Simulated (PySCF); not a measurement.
# Dipole response of Po (polonium, neutral)

[Xe] 4f14 5d10 6s2 6p4, high-spin 3P determinant. Calculation: PySCF 2.14, in aug-cc-pVQZ-DK3 (10s9p7d4f2g, 118 functions); the spin-free X2C one-electron Hamiltonian (Gaussian nucleus). Coupled (time-dependent) response in atomic units; α is the mean over directions.

```tsv
method	mean α (bohr³)	α xx, yy, zz	C₆ (like pair)	S(−4)
UHF	44.53	41.27, 51.04, 41.27	541.9	467.0
```

S(−4) is the Cauchy moment in α(ω) = α(0) + S(−4) ω² + …

Reference α: 44 ± 4 bohr³ (recommended; Schwerdtfeger and Nagle, table of static dipole polarizabilities (2023 update)). Published C₆: 424.0 (Gould and Bucko (2016)).

Spin-orbit coupling is absent.

α(iu) at UHF:

| u (hartree) | α(iu) (bohr³) |
| --- | --- |
| 0 | 44.53 |
| 0.0500 | 43.40 |
| 0.100 | 40.46 |
| 0.200 | 32.53 |
| 0.300 | 25.30 |
| 0.500 | 15.80 |
| 0.750 | 9.820 |
| 1.00 | 6.783 |
| 1.50 | 3.950 |
| 2.00 | 2.665 |
| 3.00 | 1.488 |
| 5.00 | 0.6601 |

A single London oscillator, α(iu) = α/(1 + u²/ω²), gives C₆ = (3/4) ω α². Matching the computed C₆ needs ω = 4 × 541.9 / (3 × 44.53²) = 0.364 hartree.

The components differ because the open shell of this determinant is not spherical; for a pure term their mean is the scalar polarisability.

Spin-orbit coupling is strong in this species (close to jj coupling), so the high-spin LS determinant is a model state, not a physical level.
